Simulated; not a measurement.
```yaml
crystal:
  periodic: [false, false, false]
  atoms:
    - {symbol: C, position_ang: [-0.920787, -0.684242, -2.365949]}
    - {symbol: N, position_ang: [-0.329743, -0.248339, -0.860935]}
    - {symbol: C, position_ang: [1.243693, -0.834622, -0.672653]}
    - {symbol: C, position_ang: [-1.314959, -0.901834, 0.346734]}
    - {symbol: C, position_ang: [-0.314336, 1.435672, -0.723381]}
    - {symbol: H, position_ang: [-0.896094, -1.917395, -2.471124]}
    - {symbol: H, position_ang: [-2.084927, -0.277934, -2.477432]}
    - {symbol: H, position_ang: [-0.213175, -0.174808, -3.244616]}
    - {symbol: H, position_ang: [1.931045, -0.404769, -1.608088]}
    - {symbol: H, position_ang: [1.680835, -0.428523, 0.414477]}
    - {symbol: H, position_ang: [1.205294, -2.071138, -0.700671]}
    - {symbol: H, position_ang: [-2.439545, -0.395282, 0.247502]}
    - {symbol: H, position_ang: [-1.377862, -2.125723, 0.171727]}
    - {symbol: H, position_ang: [-0.807819, -0.641531, 1.447920]}
    - {symbol: H, position_ang: [-1.464960, 1.850322, -0.913173]}
    - {symbol: H, position_ang: [0.453402, 1.887064, -1.582928]}
    - {symbol: H, position_ang: [0.075362, 1.729314, 0.416325]}
    - {symbol: F, position_ang: [1.030303, -0.739106, 2.801127]}
    - {symbol: B, position_ang: [1.130970, 0.853846, 2.960532]}
    - {symbol: F, position_ang: [-0.331474, 1.448219, 2.684674]}
    - {symbol: F, position_ang: [1.662417, 1.257814, 4.348668]}
    - {symbol: F, position_ang: [2.082382, 1.382981, 1.781252]}
basis:
  gaussian: {orbitals: STO-3G}
magnetization: {spin_polarized: true, initial_magnetization: 0}
hamiltonian: {xc: {name: HF}, pseudopotentials: {relativity: none}}
correlation: {method: mp2, electrons: outside_noble_gas}
scf: {lower_state_search: light}
output: {forces: true}
```

```sh
$ dft run in.yaml --threads 4 --pin off --events-out ev --progress --plain --max-ram 6963MiB
```

Output, abridged:

```
Functional definition: HF
896 factors; integrals over basis functions are off by at most 4.1e-5 eV
mean field evaluation 1: about -17042.6149 eV, gradient 3.2e1 eV
mean field evaluation 2: about -17042.9870 eV, gradient 3.2e1 eV
mean field evaluation 4: about -17051.2603 eV, gradient 2.0e0 eV
mean field evaluation 8: about -17051.3024 eV, gradient 9.0e-5 eV
mean field -17051.30244388 eV, -626.6238070246 hartree, gradient 7.5e-7 eV, S^2 0.000000; 0 other end points of the search recorded, 0 dependent functions left out
10 core orbitals not correlated: weight in the atoms' cores, before any rotation towards them, 1.000 or more for the frozen orbitals, at most 0.000 for the correlated occupied ones
reference -17051.30244388 eV, -626.6238070246 hartree; 32, 32 occupied and 20, 20 virtual orbitals, 896 factors
second order -12.45498153 eV of doubles, -0.00000000 eV of singles
Total energy: -17063.75742540 eV, -627.0815191534 hartree
Atom 0 at    -0.920787    -0.684242    -2.365949 Å, force    -0.390675    -0.283977    -0.969392 eV/Å
Atom 1 at    -0.329743    -0.248339    -0.860935 Å, force     0.018214     0.009235     0.039597 eV/Å
Atom 2 at     1.243693    -0.834622    -0.672653 Å, force     0.840341    -0.257485     0.114887 eV/Å
Atom 3 at    -1.314959    -0.901834     0.346734 Å, force    -0.491851    -0.356906     0.648625 eV/Å
Atom 4 at    -0.314336     1.435672    -0.723381 Å, force     0.008585     0.872219     0.107995 eV/Å
Atom 5 at    -0.896094    -1.917395    -2.471124 Å, force     0.002289     3.887656     0.529160 eV/Å
Atom 6 at    -2.084927    -0.277934    -2.477432 Å, force     3.698339    -1.203049     0.544071 eV/Å
Atom 7 at    -0.213175    -0.174808    -3.244616 Å, force    -2.116741    -1.523629     2.931026 eV/Å
Atom 8 at     1.931045    -0.404769    -1.608088 Å, force    -2.355446    -1.274934     2.859234 eV/Å
Atom 9 at     1.680835    -0.428523     0.414477 Å, force    -1.520502    -0.934305    -2.987529 eV/Å
Atom 10 at     1.205294    -2.071138    -0.700671 Å, force    -0.097510     3.916865     0.039946 eV/Å
Atom 11 at    -2.439545    -0.395282     0.247502 Å, force     3.616832    -1.498510     0.123991 eV/Å
Atom 12 at    -1.377862    -2.125723     0.171727 Å, force     0.308872     3.890580     0.362008 eV/Å
Atom 13 at    -0.807819    -0.641531     1.447920 Å, force    -1.100892    -0.573107    -3.218071 eV/Å
Atom 14 at    -1.464960     1.850322    -0.913173 Å, force     3.571583    -1.516053     0.540979 eV/Å
Atom 15 at     0.453402     1.887064    -1.582928 Å, force    -2.406620    -1.627755     2.634814 eV/Å
Atom 16 at     0.075362     1.729314     0.416325 Å, force    -1.090085    -1.175068    -3.087111 eV/Å
Atom 17 at     1.030303    -0.739106     2.801127 Å, force     0.091582     5.612463     0.174620 eV/Å
Atom 18 at     1.130970     0.853846     2.960532 Å, force    -0.254851    -0.210375    -0.744383 eV/Å
Atom 19 at    -0.331474     1.448219     2.684674 Å, force     5.142495    -2.194421     0.559728 eV/Å
Atom 20 at     1.662417     1.257814     4.348668 Å, force    -1.920345    -1.459090    -5.012556 eV/Å
Atom 21 at     2.082382     1.382981     1.781252 Å, force    -3.553612    -2.100356     3.808360 eV/Å
Dipole moment:    -1.245224    -0.938773    -3.256300 e Å
```

Hardware: 4 threads of Arm Neoverse V2 on a shared host. Wall time 1.8 s.

Correlated methods freeze 10 core orbitals.
